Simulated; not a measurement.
Ar2+, configuration [Ne] 3s2 3p4.

Method: scalar-relativistic Kohn-Sham, r2SCAN, spin-polarised, spherical densities, finite nucleus; open shells are filled with parallel spins first; meta-GGA in the generalised Kohn-Sham scheme; Fermi nuclear charge, rms radius 3.4274 fm; computed with a radial shooting solver on a logarithmic mesh with Libxc functionals.

Energy parts (eV):
part                      energy
total                 -14362.017
kinetic                14439.339
electron-nucleus      -33818.673
Hartree                 5837.913
exchange-correlation    -820.596

Orbitals (lengths in bohr, moments of r in powers of bohr; r(max) is where P^2 peaks):
| orbital | occ. | eigenvalue (eV) | r(max) |
|---|---|---|---|
| 1s up | 1 | -3167.000 | 0.05608 |
| 1s down | 1 | -3166.339 | 0.05607 |
| 2s up | 1 | -332.7467 | 0.3378 |
| 2s down | 1 | -332.4150 | 0.3380 |
| 2p up | 3 | -263.6745 | 0.2807 |
| 2p down | 3 | -262.9663 | 0.2811 |
| 3s up | 1 | -53.1281 | 1.149 |
| 3s down | 1 | -49.6702 | 1.153 |
| 3p up | 3 | -37.1660 | 1.228 |
| 3p down | 1 | -33.8945 | 1.237 |
| 3d up | 0 | -14.8259 | 1.444 |
| 3d down | 0 | -12.2927 | 1.502 |

The highest occupied level is 3p down at -33.895 eV. Summed over all electrons, <r^2> = 15.55 bohr^2, which gives a Langevin (diamagnetic) susceptibility term of -12.3 x 10^-6 cm^3/mol. The density falls to 0.001 e/bohr^3 at r = 3.17 bohr. For comparison, the ionisation energy in NIST's Atomic Spectra Database is 40.74 eV (semi-empirical). In exact Kohn-Sham theory the highest level is minus the ionisation energy, but local and semilocal functionals leave it too shallow, through self-interaction and a potential that decays too fast; potentials with the right tail come closer.

Run time: the run behind this took 0.12 s of wall time on one thread (processor not recorded).
